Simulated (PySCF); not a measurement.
Isomers of C5H9NO, one GFN2-xTB conformer each. Single-point energies are computed at PBE0/pcSseg-1 (PySCF, gas phase, no added dispersion term), electronic only.

Task: Rank them by PBE0/pcSseg-1 energy, lowest first (kJ/mol).
A. `[CH2:1]=[CH:2][CH2:3][CH2:4][NH:5][CH:6]=[O:7]` with C1–C2–C3–C4 -110°, C2–C3–C4–N5 -65°, C3–C4–N5–C6 -105°, C4–N5–C6–O7 -3°
B. `[CH2:1]=[C:2]([CH3:3])[C:4](=[O:5])[NH:6][CH3:7]` with C1–C2–C4–O5 139°, C2–C4–N6–C7 179°

Result: B (0.0), A (32.8).

GFN2-xTB itself gives, in the same order: 0.0, 33.2. Both levels put the same isomer lowest.

Task: Which frontier levels, dipoles and rotational constants go with these structures?

Result: 
```
       SMILES  HOMO (eV, PBE0/pcSseg-1)  LUMO (eV)  dipole (D)     A, B, C (MHz)
C=C(C)C(=O)NC                     -7.31      -0.54        3.49  4877, 1858, 1463
    C=CCCNC=O                     -7.37       0.05        3.67  8740, 1157, 1105
```

Of two timed runs behind this (PBE0/pcSseg-1 NMR shielding; inputs of 16 atoms), the shorter took 17 s of wall time and the longer 21 s, on one thread of Arm Neoverse V2 or Intel Xeon Platinum 8488C. The hosts were shared with other jobs, which can slow a run.
